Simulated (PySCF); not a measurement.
# Nuclear quadrupole coupling in NbCpOMe2

Compound: NbCpOMe2, C7H11NbO (singlet state).
Structure used (PBE0-D3(BJ)/def2-SVP), in Å, numbered top down from 1:
```
atom  x, y, z in Å
Nb1    0.469   -0.011   -0.655
C2     0.693   -1.122    1.507
C3    -0.678   -0.744    1.516
C4    -0.740    0.661    1.518
C5     0.589    1.160    1.505
C6     1.478    0.057    1.533
H7     1.075   -2.143    1.494
H8    -1.525   -1.427    1.493
H9    -1.643    1.269    1.489
H10    0.878    2.211    1.492
H11    2.565    0.105    1.531
O12    1.993   -0.041   -1.421
C13   -0.498    1.739   -1.479
H14   -1.562    1.804   -1.196
H15   -0.425    1.607   -2.575
H16   -0.013    2.697   -1.234
C17   -0.564   -1.730   -1.467
H18   -1.639   -1.725   -1.221
H19   -0.144   -2.703   -1.166
H20   -0.447   -1.648   -2.564
```

Field gradients from the PBE0/pcSseg-1 (def2-TZVP on Nb) density (PySCF, non-relativistic but for the core potentials past Kr), principal values in atomic units, ordered |Vxx| ≤ |Vyy| ≤ |Vzz|:

```csv
atom,Vxx,Vyy,Vzz
O12,0.2212,0.4311,-0.6522
```

Q: Find the asymmetry η = (Vxx − Vyy)/Vzz and the couplings χ = eQV/h (234.96 MHz × Q in barn × V in au), with Q(17O) = −0.0256 b.

A: 
| atom | environment | nucleus | η | χzz (MHz) | χxx (MHz) | χyy (MHz) |
| --- | --- | --- | --- | --- | --- | --- |
| O12 | oxygen bonded to Nb | 17O | 0.32 | 3.923 | -1.330 | -2.593 |

The tensor is traceless: Vxx + Vyy + Vzz = 0.

Q: What is Vzz at O12 in SI units (1 au = 9.71736 × 10²¹ V/m²)?

A: -0.6522 au = -6.338 × 10²¹ V/m².

Q: And the gradient at the other heavy atoms, for which no coupling is worked out here?

A: 
| atom | environment | Vzz (au) | η |
| --- | --- | --- | --- |
| C2 | carbon bonded to 2 C, Nb and H | 0.255 | 0.13 |
| C3 | carbon bonded to 2 C, Nb and H | 0.250 | 0.14 |
| C4 | carbon bonded to 2 C, Nb and H | 0.246 | 0.13 |
| C5 | carbon bonded to 2 C, Nb and H | 0.263 | 0.12 |
| C6 | carbon bonded to 2 C, Nb and H | 0.240 | 0.24 |
| C13 | carbon bonded to Nb and 3 H | -0.146 | 0.09 |
| C17 | carbon bonded to Nb and 3 H | -0.146 | 0.09 |

Q: What couplings would deuterons (Q(2H) = 0.00286 b) have in place of the hydrogens, at this geometry?

A: 
```
atom  bonded to  bond length (Å)  Vzz (au)     η  χzz (kHz)
  H7         C2            1.090    0.3113  0.06        209
  H8         C3            1.088    0.3143  0.06        211
  H9         C4            1.089    0.3133  0.06        211
 H10         C5            1.090    0.3117  0.06        209
 H11         C6            1.089    0.3120  0.07        210
 H14        C13            1.103    0.3008  0.05        202
 H15        C13            1.106    0.2928  0.03        197
 H16        C13            1.102    0.3040  0.05        204
 H18        C17            1.103    0.3002  0.05        202
 H19        C17            1.102    0.3038  0.05        204
 H20        C17            1.106    0.2939  0.03        198
```

Geometry: PBE0-D3(BJ)/def2-SVP; no solvent, vibrations or thermal averaging. Atoms past krypton carry effective core potentials; spin–orbit coupling is left out. With a basis this small, the couplings can be 20 % off.

Run time: the PBE0/pcSseg-1 Nb:def2-TZVP NMR shielding run behind this (20 atoms in its input) took 97 s (wall time) on one thread of Intel Xeon Platinum 8259CL, with a peak memory of 1.3 GiB. The host was shared with other jobs.
